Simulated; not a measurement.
Db III, 103 electrons, occupied as [Rn] 5f14 6d2 7s1. All-electron calculation, Dirac Kohn-Sham, PBE, spin-unpolarised, spherical densities, finite nucleus; open shells are shared between the two j in proportion to 2j + 1; Fermi nuclear charge, rms radius 5.96 fm (estimated from 0.836 A^(1/3) + 0.57 fm). Program: a radial shooting solver on a logarithmic mesh with Libxc functionals.

Radial electron density D(r) = 4 pi r^2 rho(r):

```
   r/bohr * D(r) (the largest magnitude, 210, reaches the edge; | marks zero)
0.0008922 |          *
 0.001039 |            *
 0.001219 |               *
 0.001419 |                  *
 0.001665 |                     *
 0.001939 |                        *
 0.002275 |                            *
 0.002648 |                               *
 0.003108 |                                   *
 0.003618 |                                      *
 0.004246 |                                          *
 0.004943 |                                            *
 0.005801 |                                             *
 0.006753 |                                              *
 0.007925 |                                             *
 0.009226 |                                            *
  0.01083 |                                          *
   0.0126 |                                        *
  0.01467 |                                       *
  0.01722 |                                        *
  0.02004 |                                          *
  0.02352 |                                               *
  0.02738 |                                                   *
  0.03214 |                                                      *
  0.03741 |                                                     *
   0.0439 |                                                  *
  0.05111 |                                              *
  0.05998 |                                            *
  0.06982 |                                              *
  0.08194 |                                                   *
  0.09539 |                                                      *
   0.1119 |                                                    *
   0.1303 |                                             *
   0.1529 |                                     *
    0.178 |                                    *
   0.2089 |                                        *
   0.2432 |                                         *
   0.2854 |                                   *
   0.3323 |                          *
   0.3868 |                  *
   0.4539 |               *
   0.5285 |               *
   0.6202 |              *
    0.722 |            *
   0.8472 |         *
   0.9863 |      *
    1.157 |    *
    1.347 |   *
    1.581 | *
    1.841 |*
     2.16 |*
    2.515 *
    2.951 *
    3.436 *
    4.032 *
    4.694 *
    5.508 *
    6.412 *
    7.525 *
```

D(r) has 5 maxima, at r = 0.00665, 0.0343, 0.0977, 0.236, 0.537 bohr, and minima at 0.0149, 0.0605, 0.170, 0.476 bohr, inside which lie 2.18, 10.70, 30.26, 63.81 electrons.

Timing: the run behind this took 0.27 s (wall time) on one thread (processor not recorded).
